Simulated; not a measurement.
`NC[SiH]([SiH3])S` and `O[SiH]([SiH3])S` differ in one atom or group.

PBE0-D4/def2-TZVP geometries, multiplicity 1. Each molecule was computed in one conformer, which needn't be the lowest.

```csv
property,`NC[SiH]([SiH3])S`
HOMO energy (B3LYP/def2-TZVPP) / eV,-6.71
size of the dipole moment (PBE/def2-TZVPP) / D,2.05
HOMO–LUMO gap (PBE0/def2-TZVPP) / eV,6.79
size of the dipole moment (B3LYP/def2-TZVPP) / D,2.07
HOMO energy (PBE/def2-TZVPP) / eV,-5.51
HOMO energy (PBE0/def2-TZVPP) / eV,-6.93
```

Task: Give the same properties after the change, and the shifts. (Estimate.)

Result: the program gave:
```json
{"property": "HOMO energy (B3LYP/def2-TZVPP) / eV", "`O[SiH]([SiH3])S`": "-7.36", "shift": "-0.65"}
{"property": "size of the dipole moment (PBE/def2-TZVPP) / D", "`O[SiH]([SiH3])S`": "1.59", "shift": "-0.46"}
{"property": "HOMO–LUMO gap (PBE0/def2-TZVPP) / eV", "`O[SiH]([SiH3])S`": "7.28", "shift": "0.49"}
{"property": "size of the dipole moment (B3LYP/def2-TZVPP) / D", "`O[SiH]([SiH3])S`": "1.62", "shift": "-0.45"}
{"property": "HOMO energy (PBE/def2-TZVPP) / eV", "`O[SiH]([SiH3])S`": "-6.40", "shift": "-0.89"}
{"property": "HOMO energy (PBE0/def2-TZVPP) / eV", "`O[SiH]([SiH3])S`": "-7.61", "shift": "-0.68"}
```

With PBE0 the HOMO falls by 0.68 eV and the LUMO falls by 0.18 eV, so the gap widens by about 0.50 eV. PBE moves the HOMO by -0.89 eV and ωB97M-V by -0.56 eV. Dipoles are sizes alone; their direction can turn.

B3LYP here is the variant with VWN-RPA as its local correlation; programs differ in this.

Positive LUMOs are unbound, so they and the gaps depend on the basis.

Wall-clock times of runs on species here (10 to 14 atoms): PBE0-D4/def2-TZVPP single point (2 runs), 3 to 3.8 s each on 2 threads, plus one NVIDIA H100 GPU for one of the runs; B97M-V/def2-TZVPP single point, 9 s on 2 threads; PBE0-D4/def2-TZVP relaxation (2 runs), 36 to 39 s each on 2 threads, plus one NVIDIA H100 GPU for one of the runs; PBE0-D4/def2-TZVP vibrational analysis, 2.3 min on 2 threads. They ran on AMD EPYC 7R13 or AMD EPYC 9B14. The hosts and some GPUs were shared, and the program was a development build.
